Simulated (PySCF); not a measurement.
Finite-field polarisability of Po⁺ (polonium, charge +1)

[Xe] 4f14 5d10 6s2 6p3, high-spin 4S determinant. Computed with PySCF 2.14 in aug-cc-pVQZ-PP with ECP60MDF, with scalar relativity through the core potential. Frozen: 5s2 5p6 5d10. Energy changes in a uniform field (μhartree):

```csv
axis,F (au),HF,MP2,CCSD,CCSD(T)
x,0.0028,-98.663,-99.115,-99.361,-99.510
x,0.0056,-394.795,-396.604,-397.586,-398.182
```

Q: Derive α along x at CCSD(T) from the two fields.

A: With ΔE = −αF²/2 − γF⁴/24, α = −(16 ΔE(F) − ΔE(2F))/(6F²) = 25.38 bohr³.

Q: And the mean polarisability at each level?

A: HF 25.17, MP2 25.28, CCSD 25.34, CCSD(T) 25.38 bohr³.

Spin-orbit coupling is strong in this species (close to jj coupling), so the high-spin LS determinant is a model state, not a physical level.
